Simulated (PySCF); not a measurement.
Isomers of C3H8N2Si.

All values: wB97X-D/def2-SVPD (PySCF) at GFN2-xTB geometries, gas phase, one conformer each. Core orbitals are frozen in the response; Δα² is half the sum of the squared differences of the principal polarisabilities.

Task: Rank by HOMO energy, highest first.
A. `[N:1]#[C:2][SiH2:3][CH2:4][CH2:5][NH2:6]` with C2–Si3–C4–C5 -162°, Si3–C4–C5–N6 -35°, C4–C5–N6–H -74° and 166°
B. `[CH:1]#[C:2][CH2:3][NH:4][SiH2:5][NH2:6]` with C2–C3–N4–Si5 82°, C3–N4–Si5–N6 180°, N4–Si5–N6–H -48° and 178°
C. `[CH2:1]=[C:2]1[CH2:3][NH:4][Si@H:5]1[NH2:6]` with N4–Si5–N6–H 43° and -101°
D. `C1=NN(CC1)[SiH3]`
E. `[CH2:1]=[CH:2]/[CH:3]=[N:4]\[SiH2:5][NH2:6]` with C1–C2–C3–N4 180°, C3–N4–Si5–N6 -128°, N4–Si5–N6–H 74° and -59°

Result: D (-7.73 eV), C (-8.49 eV), E (-8.76 eV), B (-8.93 eV), A (-9.83 eV).

Task: Rank by HOMO–LUMO gap, lowest first.
A. `[NH2:1][SiH:2]([NH2:3])[C:4]1=[CH:5][CH2:6]1` with H–N1–Si2–N3 -179° and 45°, N1–Si2–N3–H 51° and -173°, N1–Si2–C4–C5 -117°
B. `[CH3:1][NH:2][Si@@H:3]1[CH2:4][CH:5]=[N:6]1` with C1–N2–Si3–C4 -117°
C. `[CH3:1][C@@H:2]([C:3]#[N:4])[SiH2:5][NH2:6]` with C1–C2–Si5–N6 62°, C2–Si5–N6–H 172° and -50°
D. `[CH2:1]=[CH:2]/[CH:3]=[N:4]\[SiH2:5][NH2:6]` with C1–C2–C3–N4 180°, C3–N4–Si5–N6 -128°, N4–Si5–N6–H 74° and -59°
E. `N1=CCCN1[SiH3]`
F. `[CH:1]#[C:2][CH2:3][NH:4][SiH2:5][NH2:6]` with C2–C3–N4–Si5 82°, C3–N4–Si5–N6 180°, N4–Si5–N6–H -48° and 178°

Result: D (8.88 eV), E (9.84 eV), B (10.06 eV), A (10.21 eV), F (11.02 eV), C (11.41 eV).

Task: Rank by mean static polarisability, lowest first.
A. `[CH3:1][C@@H:2]([C:3]#[N:4])[SiH2:5][NH2:6]` with C1–C2–Si5–N6 62°, C2–Si5–N6–H 172° and -50°
B. `[NH2:1][SiH:2]([NH2:3])[C:4]1=[CH:5][CH2:6]1` with H–N1–Si2–N3 -179° and 45°, N1–Si2–N3–H 51° and -173°, N1–Si2–C4–C5 -117°
C. `[CH2:1]=[CH:2]/[CH:3]=[N:4]\[SiH2:5][NH2:6]` with C1–C2–C3–N4 180°, C3–N4–Si5–N6 -128°, N4–Si5–N6–H 74° and -59°
D. `[CH2:1]=[CH:2]/[CH:3]=[N:4]/[SiH2:5][NH2:6]` with C1–C2–C3–N4 2°, C3–N4–Si5–N6 -125°, N4–Si5–N6–H -35° and -169°

Result: A (10.77 Å³), B (11.14 Å³), D (12.01 Å³), C (12.41 Å³).

All values together:

```csv
SMILES,μ (D),HOMO (eV),LUMO (eV),α (Å³),Δα (Å³)
[H]/N=C/[C@@H]1C[SiH2]N1,1.74,-8.61,1.51,10.92,2.62
C=C/C=N/[SiH2]N,0.75,-8.90,0.05,12.01,5.75
C=C/C=N\[SiH2]N,2.51,-8.76,0.12,12.41,8.71
C[C@@H](C#N)[SiH2]N,5.16,-9.81,1.60,10.77,3.21
N[SiH](N)C1=CC1,0.14,-8.89,1.31,11.14,3.26
[SiH3]N1CCC=N1,2.24,-7.73,2.11,11.16,4.93
CN[Si@@H]1CC=N1,2.29,-8.50,1.57,10.65,3.76
N#C[SiH2]CCN,6.45,-9.83,1.67,10.96,4.41
C=C1CN[Si@H]1N,1.27,-8.49,1.62,11.20,3.51
C#CCN[SiH2]N,0.88,-8.93,2.09,11.15,3.42
```

Conformers: `[H]/[N:1]=[CH:2]/[C@@H:3]1[CH2:4][SiH2:5][NH:6]1` with N1–C2–C3–C4 108°, C2–C3–C4–Si5 -112°, C3–C4–Si5–N6 -8°, C4–Si5–N6–C3 8°, C2–C3–N6–Si5 108°; `[CH2:1]=[CH:2]/[CH:3]=[N:4]/[SiH2:5][NH2:6]` with C1–C2–C3–N4 2°, C3–N4–Si5–N6 -125°, N4–Si5–N6–H -35° and -169°; `[CH2:1]=[CH:2]/[CH:3]=[N:4]\[SiH2:5][NH2:6]` with C1–C2–C3–N4 180°, C3–N4–Si5–N6 -128°, N4–Si5–N6–H 74° and -59°; `[CH3:1][C@@H:2]([C:3]#[N:4])[SiH2:5][NH2:6]` with C1–C2–Si5–N6 62°, C2–Si5–N6–H 172° and -50°; `[NH2:1][SiH:2]([NH2:3])[C:4]1=[CH:5][CH2:6]1` with H–N1–Si2–N3 -179° and 45°, N1–Si2–N3–H 51° and -173°, N1–Si2–C4–C5 -117°; `[CH3:1][NH:2][Si@@H:3]1[CH2:4][CH:5]=[N:6]1` with C1–N2–Si3–C4 -117°; `[N:1]#[C:2][SiH2:3][CH2:4][CH2:5][NH2:6]` with C2–Si3–C4–C5 -162°, Si3–C4–C5–N6 -35°, C4–C5–N6–H -74° and 166°; `[CH2:1]=[C:2]1[CH2:3][NH:4][Si@H:5]1[NH2:6]` with N4–Si5–N6–H 43° and -101°; `[CH:1]#[C:2][CH2:3][NH:4][SiH2:5][NH2:6]` with C2–C3–N4–Si5 82°, C3–N4–Si5–N6 180°, N4–Si5–N6–H -48° and 178°.

Run times: 10 timed runs behind this (TDDFT wB97X-D/def2-SVPD; inputs of 14 atoms) took 31 to 62 s of wall time each (median 53 s), on one thread of Arm Neoverse N1 or Arm Neoverse V2. The hosts were shared, so the times are rough.
